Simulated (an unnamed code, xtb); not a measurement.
One start relaxed at several levels (xtb for GFN2-xTB, else the unnamed code in def2-TZVP; the unnamed code runs restricted): C2H8Ge2 (intended: SMILES C=[CH][GeH2][GeH3]), force-field geometry of the drawing.

```xyz
12

C      0.6466    -1.9203     1.4919
C      0.7336    -0.9560     0.5770
Ge    -0.7835     0.1547     0.1743
Ge    -0.1778     1.7381    -1.5144
H      1.5092    -2.5410     1.7110
H     -0.2812    -2.0969     2.0267
H      1.6673    -0.7901     0.0496
H     -1.9487    -0.7294    -0.3386
H     -1.2266     0.9071     1.4549
H      0.9904     2.6168    -0.9990
H     -1.3983     2.6357    -1.8421
H      0.2688     0.9813    -2.7913
```
Charge 0, spin multiplicity 1.

The start has about Cs symmetry, which a relaxation tends to keep; saddle points are then followed down their imaginary modes, and whether a run stops on one can hang on numerical noise. Bonds are judged by distance (1.2 times the sum of covalent radii, 1.32 for bridging hydrogen, 1.5 where pieces are held stiffly; atoms across a flat four-ring of two O, N, S or halogen bridges, and doubly bridged s-block atoms, are not joined).

```
level                   first stationary point  lowering from it (kcal/mol)  final structure  point group  C–C bonds (Å)  C–Ge bonds (Å)  Ge–Ge bonds (Å)  lowest mode (cm⁻¹)  rough cost (core-s, shared machine)
------------  --------------------------------  ---------------------------  ---------------  -----------  -------------  --------------  ---------------  ------------------  -----------------------------------
GFN2-xTB      saddle of order 2, 66i, 27i cm⁻¹                          1.0       same bonds           C1          1.323           1.951            2.383                  10                                    -
PBE               first-order saddle, 84i cm⁻¹                          1.6       same bonds           C1          1.338           1.954            2.443                  54                                  800
B3LYP (VWN5)      first-order saddle, 84i cm⁻¹                          1.6       same bonds           C1          1.330           1.955            2.449                  56                                 2000
```

GFN2-xTB: Another start of this set ends 0.61 kcal/mol lower at this level (same bonds; that end against this one: another conformation, C–C–Ge–Ge torsions 0° against 113°; Cs).
